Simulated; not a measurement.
All-electron atom: Th LIII in [Ar] 3d10 4s2 4p5.75 4d2 5d0.25 (fractional occupations, a model configuration).

All-electron calculation, scalar-relativistic Kohn-Sham, BLYP, spin-polarised, spherical densities, finite nucleus; open shells are filled with parallel spins first (spin-orbit coupling, left out, can overturn this in heavy ions); Fermi nuclear charge, rms radius 5.7848 fm. Program: a radial shooting solver on a logarithmic mesh with Libxc functionals.

Energy parts (eV):
part                       energy
total                  -664425.17
kinetic                 782309.55
electron-nucleus      -1564895.48
Hartree                 127490.77
exchange-correlation     -9330.00

Orbitals (lengths in bohr, moments of r in powers of bohr; r(max) is where P^2 peaks):
| orbital | occ. | eigenvalue (eV) | <r^2> | r(max) |
|---|---|---|---|---|
| 1s up | 1 | -112680.8 | 0.0002786 | 0.008453 |
| 1s down | 1 | -112680.4 | 0.0002786 | 0.008453 |
| 2s up | 1 | -23140.30 | 0.004167 | 0.04995 |
| 2s down | 1 | -23136.86 | 0.004166 | 0.04994 |
| 2p up | 3 | -19829.30 | 0.003680 | 0.04241 |
| 2p down | 3 | -19826.24 | 0.003680 | 0.04241 |
| 3s up | 1 | -7764.236 | 0.02608 | 0.1404 |
| 3s down | 1 | -7762.228 | 0.02607 | 0.1404 |
| 3p up | 3 | -6832.359 | 0.02748 | 0.1423 |
| 3p down | 3 | -6830.115 | 0.02746 | 0.1423 |
| 3d up | 5 | -6020.359 | 0.02260 | 0.1158 |
| 3d down | 5 | -6017.259 | 0.02258 | 0.1158 |
| 4s up | 1 | -3624.825 | 0.1035 | 0.2987 |
| 4s down | 1 | -3615.120 | 0.1035 | 0.2986 |
| 4p up | 3 | -3281.462 | 0.1134 | 0.3124 |
| 4p down | 2.75 | -3271.865 | 0.1135 | 0.3124 |
| 4d up | 2 | -2959.119 | 0.1125 | 0.3063 |
| 4d down | 0 | -2949.569 | 0.1126 | 0.3062 |
| 4f up | 0 | -2672.136 | 0.09309 | 0.2511 |
| 4f down | 0 | -2664.269 | 0.09295 | 0.2504 |
| 5s up | 0 | -2085.823 | 0.2991 | 0.5331 |
| 5s down | 0 | -2082.207 | 0.3010 | 0.5341 |
| 5p up | 0 | -1928.768 | 0.3287 | 0.5603 |
| 5p down | 0 | -1926.062 | 0.3312 | 0.5617 |
| 5d up | 0.25 | -1776.914 | 0.3425 | 0.5711 |
| 5d down | 0 | -1774.721 | 0.3455 | 0.5729 |
| 6d up | 0 | -1191.061 | 0.7970 | 0.9082 |

The highest occupied level is 5d up at -1776.9 eV. The configuration is held as typed, so some empty levels lie below it. The spin density at the nucleus is -80.96 e/bohr^3 (1s -16.87, 2s -55.86, 3s -5.88, 4s -2.34). Spin moment in Bohr magnetons: 2.5. The density falls to 0.001 e/bohr^3 at r = 1.04 bohr. Summed over all electrons, <r^2> = 1.644 bohr^2, which gives a Langevin (diamagnetic) susceptibility term of -1.3 x 10^-6 cm^3/mol. The electron density at the nucleus is 5.734e+06 e/bohr^3 (large components only).

The run behind this took 0.24 s of wall time on one thread (processor not recorded).
